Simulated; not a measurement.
The numbers below are computed, except where a source is named.
Q: Excited configurations of Np II: one electron is placed in a higher orbital outside [Rn] 5f5. The ground configuration is [Rn] 5f4 6d1 7s1. Code: a radial shooting solver on a logarithmic mesh with Libxc functionals. Model: Dirac Kohn-Sham, PBEsol, spin-unpolarised, spherical densities, finite nucleus; open shells fill j = l - 1/2 first; Fermi nuclear charge, rms radius 5.7436 fm. Excitation = E - E(ground); binding = E(ion) - E, where the ion is the core of charge +2; n* = 2/sqrt(2 binding) in atomic units, and the quantum defect is n - n*.

| outer orbital | excitation (eV) | binding (eV) | n* | quantum defect | eigenvalue (eV) | <r> (bohr) |
|---|---|---|---|---|---|---|
| 6d3/2 | 0.418 | 9.728 | 2.365 | 3.635 | -6.327 | 3.112 |
| 6f5/2 | 6.688 | 3.458 | 3.967 | 2.033 | -2.464 | 8.890 |
| 7s1/2 | -1.299 | 11.444 | 2.181 | 4.819 | -8.784 | 3.821 |
| 7p1/2 | 1.824 | 8.321 | 2.557 | 4.443 | -6.243 | 4.693 |
| 7f5/2 | 7.825 | 2.321 | 4.843 | 2.157 | -1.758 | 15.20 |

Estimate the row for 7d3/2.

A: excitation (eV) 5.606; binding (eV) 4.539; n* 3.463; quantum defect 3.537; eigenvalue (eV) -3.416; <r> (bohr) 7.911. The Delta-SCF ionisation energy is 10.145 eV (NIST Atomic Spectra Database: 11.5 eV, semi-empirical). Self-interaction in the functional shifts the binding energies and quantum defects, so they are the method's values and not measured ones. Spin polarisation and multiplet splitting are left out, so open shells lie too high by an amount that depends on their filling. A negative excitation energy means that this level of theory puts the configuration below the NIST ground configuration.

Beside tabulated values, note that spin-unpolarised runs miss the spin-polarisation part of the exchange energy of open shells.

Time and hardware: 8 timed runs behind this took 0.2 to 0.29 s of wall time each (median 0.23 s), on one thread (processor not recorded).
